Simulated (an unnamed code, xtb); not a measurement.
PBE against PBE0 for C3H8B (SMILES [CH2]B(C)C), multiplicity 2. Each level is taken at its own relaxed geometries (xtb for GFN2-xTB; the unnamed code for the rest; where no basis is named, def2-TZVP; DFT functionals carry a dispersion term only where D3 is named).

The structure compared is the lowest at PBE0 among those that both levels reach and that pass the checks made (modes over 15 cm⁻¹, clear bonding, no singlet with degenerate open orbitals and, where defined, T1 under 0.022 for singlets or 0.03 for open shells and <S²> within 0.1 of the pure value). Its geometry at PBE:

```xyz
12

C     -0.2613     1.6290     0.3704
B     -0.0227     0.1407     0.0321
C      1.4267    -0.4697     0.1505
C     -1.2290    -0.7637    -0.4308
H     -1.2443     2.1091     0.3050
H      0.5367     2.3047     0.6987
H      2.1046     0.0800     0.8204
H      1.8878    -0.4307    -0.8564
H      1.4314    -1.5352     0.4291
H     -1.6112    -1.2935     0.4642
H     -2.0838    -0.2119    -0.8497
H     -0.9350    -1.5590    -1.1337
```
Charge 0, spin multiplicity 2.

| quantity | GFN2-xTB | PBE | PBE0 |
|---|---|---|---|
| mean C–B bond (Å) | 1.560 | 1.566 | ? |
| mean C–H bond (Å) | 1.086 | 1.101 | ? |
| highest mode (cm⁻¹) | 3099 | 3115 | ? |
| harmonic zero-point energy (kcal/mol) | 62.45 | 61.04 | ? |

Q: Estimate the withheld PBE0 values from the levels shown.

A: 
- mean C–B bond (Å), PBE0: 1.561
- mean C–H bond (Å), PBE0: 1.094
- highest mode (cm⁻¹), PBE0: 3206
- harmonic zero-point energy (kcal/mol), PBE0: 62.95

PBE − PBE0: mean C–B bond (Å) +0.006; mean C–H bond (Å) +0.008; highest mode (cm⁻¹) -91; harmonic zero-point energy (kcal/mol) -1.92.

The ab initio and DFT runs are unrestricted. Only some starts were tried; other isomers or loose complexes may lie lower. Modes are matched by rank, not by symmetry. 

PBE0 is itself an approximate functional, so these are differences between two approximations. Differences are taken before rounding.
Like structures have the same bonds, angles within 12° and torsions within 30°; open shells and d-metal species must also agree within 0.045 Å and 12 % in the top mode, and such a diatomic may not be both longer by over 0.015 Å and stiffer by over 3 % at one level, to screen out the grossest mismatches of electronic state.
GFN2-xTB: This xTB method has no spin polarisation; the multiplicity only sets the occupations.
Bonds are judged by distance (1.2 times the sum of covalent radii, 1.32 for bridging hydrogen, 1.5 where pieces are held stiffly; atoms across a flat four-ring of two O, N, S or halogen bridges, and doubly bridged s-block atoms, are not joined).
